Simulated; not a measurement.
input.yaml

```yaml
crystal:
  periodic: [false, false, false]
  atoms:
    - { symbol: Si, position_ang: [-1.1905, -1.806, -0.9492] }
    - { symbol: C, position_ang: [-0.7797, -0.8498, 0.5644] }
    - { symbol: Si, position_ang: [0.8885, -0.1711, 0.4251] }
    - { symbol: S, position_ang: [2.4764, -1.7077, 0.3529] }
    - { symbol: S, position_ang: [1.2427, 1.1533, -1.208] }
    - { symbol: Si, position_ang: [0.2943, 2.8652, -0.2981] }
    - { symbol: H, position_ang: [-0.3126, -2.9068, -1.2214] }
    - { symbol: H, position_ang: [-2.5626, -2.3032, -0.7803] }
    - { symbol: H, position_ang: [-1.306, -0.8484, -2.0982] }
    - { symbol: H, position_ang: [-1.4952, -0.0417, 0.769] }
    - { symbol: H, position_ang: [-0.8593, -1.515, 1.4513] }
    - { symbol: H, position_ang: [1.2393, 0.5656, 1.7099] }
    - { symbol: H, position_ang: [2.1444, -2.1816, 1.5698] }
    - { symbol: H, position_ang: [1.0105, 3.2574, 0.9414] }
    - { symbol: H, position_ang: [1.64005, 1.62921, -2.44089] }
    - { symbol: H, position_ang: [-1.0911, 2.5133, 0.0787] }
basis:
  gaussian: { orbitals: "6-31G" }
hamiltonian:
  xc: r2scan
relax:
  f_tol: 0.02
  max_steps: 50
```

Run as:

```bash
$ dft run input.yaml --threads 2 --pin off --max-ram 3072MiB --backend cpu --events-out ev --progress --plain --runs-dir out
```

Hardware: 2 threads of Arm Neoverse V1, with other jobs on the host.

Task: Roughly how long does this run take, and how much memory?

Result: 5.1 min, with a peak of 0.21 GiB, for 35 ionic steps.
